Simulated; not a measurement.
Basis-set extrapolation for C3H10SSi (`CCS[SiH2]C`) (PBE0-D4/def2-TZVP geometry, frozen core). Multiplicity 1, RHF reference.

|  | def2-TZVPP | def2-QZVPP |
| --- | --- | --- |
| HF | -805.994226 | -806.020295 |
| MP2 correlation | -0.838117 | -0.896965 |
| CCSD(T) correlation | -0.943906 | not run |

Energies in hartree. Use E(X) = E(∞) + A·exp(−7.88·√X) for Hartree–Fock and E(X) = E(∞) + B·X^(−2.97) for correlation, with X = 3 and 4, and add CCSD(T) minus MP2 of the smaller set to the MP2 limit.

Task: What is the CCSD(T) energy at the basis-set limit?

Result: HF limit: -806.020295 + (-0.026069) × 0.13774 = -806.02389. MP2 limit: -0.896965 + (-0.058848) × 0.74074 = -0.94056. Higher-order term: -0.943906 − (-0.838117) = -0.10579. Total: -807.07024 hartree, 82.9 kcal/mol below CCSD(T)/def2-TZVPP.

Wall-clock time of a run on this molecule: PBE0-D4/def2-TZVP relaxation, 26 s. It ran on one NVIDIA H100 GPU, with 2 threads of AMD EPYC 7R13. Shared host and GPU; development build.
